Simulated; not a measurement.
Species: the lutetium ion Lu2+. Configuration: [Kr] 4d10 4f14 5s1.75 5p6 6s1 5f0.25 (fractional occupations, a model configuration). Calculated with a radial shooting solver on a logarithmic mesh with Libxc functionals: non-relativistic Kohn-Sham, PBE, spin-polarised, spherical densities, point nucleus; open shells are filled with parallel spins first (spin-orbit coupling, left out, can overturn this in heavy ions); relativity is left out, which matters for an element this heavy.

Local quantities along the radius. ELF = 1/(1 + alpha^2) is the electron localisation function; alpha = (tau - tau_W)/tau_unif compares the Pauli kinetic energy density with that of the uniform gas (summed over spins); -r V(r) is the screened charge that the Kohn-Sham potential of spin up presents (atomic units); r v_xc is r times the local exchange-correlation potential of spin up (hartree bohr).

| r (bohr) | ELF | alpha | -r V(r) | r v_xc |
|---|---|---|---|---|
| 0.0009743 | 0.999 | 0.02268 | 70.64 | -0.09330 |
| 0.001353 | 0.999 | 0.02437 | 70.49 | -0.1147 |
| 0.001863 | 0.999 | 0.02687 | 70.28 | -0.1423 |
| 0.002586 | 0.999 | 0.03086 | 69.99 | -0.1790 |
| 0.003561 | 0.999 | 0.03722 | 69.59 | -0.2245 |
| 0.004943 | 0.998 | 0.04857 | 69.03 | -0.2815 |
| 0.006807 | 0.995 | 0.06955 | 68.29 | -0.3456 |
| 0.00945 | 0.987 | 0.1152 | 67.27 | -0.4151 |
| 0.01301 | 0.953 | 0.2227 | 65.95 | -0.4771 |
| 0.01792 | 0.798 | 0.5038 | 64.23 | -0.5219 |
| 0.02488 | 0.441 | 1.126 | 61.95 | -0.5480 |
| 0.03426 | 0.339 | 1.397 | 59.14 | -0.5946 |
| 0.04756 | 0.586 | 0.8403 | 55.64 | -0.7554 |
| 0.06549 | 0.722 | 0.6209 | 51.48 | -0.8918 |
| 0.09092 | 0.500 | 0.9990 | 46.41 | -0.9202 |
| 0.1252 | 0.390 | 1.250 | 40.81 | -0.9761 |
| 0.1738 | 0.684 | 0.6795 | 34.66 | -1.201 |
| 0.2394 | 0.560 | 0.8859 | 28.35 | -1.181 |
| 0.3296 | 0.280 | 1.602 | 22.00 | -1.097 |
| 0.4576 | 0.688 | 0.6741 | 15.99 | -1.418 |
| 0.6302 | 0.626 | 0.7723 | 11.03 | -1.382 |
| 0.8748 | 0.315 | 1.476 | 7.463 | -1.147 |
| 1.205 | 0.489 | 1.022 | 5.317 | -1.134 |
| 1.672 | 0.545 | 0.9134 | 3.937 | -0.9797 |
| 2.303 | 0.160 | 2.293 | 3.172 | -0.7332 |
| 3.197 | 0.365 | 1.319 | 2.886 | -0.6983 |
| 4.403 | 0.120 | 2.705 | 2.611 | -0.5423 |
| 6.063 | 0.005 | 13.48 | 2.475 | -0.4540 |
| 8.417 | 0.001 | 26.02 | 2.365 | -0.3610 |
| 11.59 | 0.000 | 81.65 | 2.268 | -0.2681 |

On this mesh the ELF has minima near r = 0.034, 0.11, 0.33, 0.87, 2.7 bohr, which separate the shells, and maxima near 0.065 (0.72), 0.20 (0.71), 0.54 (0.72), 1.4 (0.59), 3.8 (0.38).

Run time: the calculation behind this took 0.38 s on one thread (processor not recorded).
